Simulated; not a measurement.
Gas-phase electronic energies from the program, PBE0-D4/def2-TZVP geometries. CCSD(T)/CBS adds triple-zeta CCSD(T) − MP2 to the extrapolated MP2 energy (def2 sets, frozen cores). This one scheme is used for every species. DFT in def2-TZVPP. def2 core potentials past Kr. For I outer-core shells are correlated without core-valence functions, which leaves a few kJ/mol of doubt a bond.

Consider the formal exchange of groups at the Si–I bond: `F[Si](F)(I)I` + CH₄ → `C[Si](F)(F)I` + HI.

```csv
level,ΔE (kJ/mol)
ωB97M-V,59.7
revPBE,65.5
BHLYP,57.7
CCSD/CBS(def2),63.4
```

**Question.** What does CCSD(T)/CBS give? (Estimate.)

**Answer.** Computed: +65.4 kJ/mol. The listed levels differ from it by -5.7, 0.1, -7.7, -2.0 kJ/mol.

Largest T1 diagnostic among the species: 0.010.

At CCSD(T), def2-SVP lies −14.7 kJ/mol from the extrapolated value and def2-TZVPP −9.4 kJ/mol. The D4 term adds +4.9 kJ/mol with B3LYP and +2.4 kJ/mol with PBE0; it sums over pairs of atoms, weighted by their polarisabilities, and B3LYP, whose exchange is more repulsive, gets the larger term.

B3LYP here is the variant with VWN-RPA as its local correlation; programs differ in this.

CCSD(T)/CBS has its own doubt, a few kJ/mol and more with outer-core shells, so smaller differences from it don't rank the levels.

Wall-clock times of runs on species here (2 to 8 atoms): PBE0-D4/def2-TZVPP single point (4 runs), 0.25 to 2.8 s each; CCSD(T)/def2-TZVPP single point (4 runs), 0.55 s to 3 min each. They ran on 2 to 4 threads of AMD EPYC 9B45 or Arm Neoverse V1 (where recorded). Some hosts were shared, and the program was a development build.
